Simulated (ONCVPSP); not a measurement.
**Before and after: ONCV potential for americium**

| Quantity | Value |
| --- | --- |
| Element | Am (Z = 95) |
| Generator | ONCVPSP 4.0.1 |
| Type | optimised norm-conserving Vanderbilt (ONCV) |
| Functional | PBE |
| Relativity | scalar-relativistic |
| Frozen core | [Xe] 4f14 5d10 5f6 |
| Valence charge | 11 |
| Reference configuration | 6s2 6p6 6d1 7s1.5 (charge +0.5) |
| Partial waves | 6s+7s: rc 2.40 bohr, ncon 4, nbas 8, qcut 4.9 1/bohr, 2 projectors; 6p: rc 1.60 bohr, ncon 5, nbas 10, qcut 4.5 1/bohr, 2 projectors, debl 2.1 Ha; 6d: rc 3.45 bohr, ncon 4, nbas 8, qcut 4.2 1/bohr, 2 projectors, debl 2.3 Ha |
| Local potential | polynomial inside 1.30 bohr (lpopt 5, dvloc0 0 Ha) |
| Core correction | Teter function, fcfact 3.75, rcfact 1.8 |

All-electron outer shells of the reference configuration (PBE, scalar-relativistic, ld1.x):

| shell | level (eV) | outermost node (bohr) | outermost maximum (bohr) |
| --- | --- | --- | --- |
| 6s | -57.06 | 0.73 | 1.26 |
| 6p | -28.37 | 0.83 | 1.50 |
| 5f | -9.02 | 0.41 | 0.95 |
| 7s | -7.01 | 1.63 | 3.23 |
| 6d | -4.86 | 1.00 | 2.24 |

Change: p: qcut 2.5.

Cutoffs: the cutoffs (Ha) at which the residual kinetic energy of the hardest occupied pseudo-wave falls to 1 and 0.1 mHa per electron; they do not see the model core or the augmentation charge, which bear on the density cutoff. Errors are all-electron minus pseudo energies relative to the spin-unpolarised reference configuration.

What does the change do?

The potential gets harder (49 Ha and 118 Ha → 103 Ha and 128 Ha); both files keep a bound ghost (s); the errors of the 4 common tests hardly move.

```csv
quantity,base,changed
"cutoff, loose",49 Ha,103 Ha
"cutoff, tight",118 Ha,128 Ha
loose cutoff by channel,"s 8.3 Ha, p 49 Ha, d 5.4 Ha","s 8.3 Ha, p 103 Ha, d 5.4 Ha"
bound ghosts,s,s
GHOST(+) flags under 300 eV,"p at 73.2 eV, d at 123.4 eV","p at 79.8 eV, d at 123.4 eV"
"error for 6s2 6p6 6d1 7s2, meV [ΔE -2.85 eV]",-2.1,-2.1
"error for 6s2 6p6 6d1 7s1, meV [ΔE 4.18 eV]",-11,-11
"error for 6s2 6p6 6d1 7s0, meV [ΔE 16.82 eV]",-146,-146
"error for 6s2 6p6 6d2 7s0, meV [ΔE 6.15 eV]",-48,-48
s: phases at 2.44 bohr within 0.05 rad from the reference energy up to (Ha; the scan ends near 5),4.0,4.0
p: phases at 1.62 bohr within 0.05 rad from the reference energy up to (Ha; the scan ends near 5),2.6,2.8
d: phases at 3.49 bohr within 0.05 rad from the reference energy up to (Ha; the scan ends near 5),3.2,3.2
"rms error of d²Exc/dni dnj with the model core, mHa",2.39,2.39
```

 A true bound ghost makes a file unfit for plane-wave use even where its test errors are small: the radial tests pick states by their node count and pass the ghost by.

The phases are scanned on a grid, which can step over a narrow ghost, so a range of agreement may be shorter than given.

Run times: two timed runs behind this took 7.3 s of wall time each, on one thread (processor not recorded).
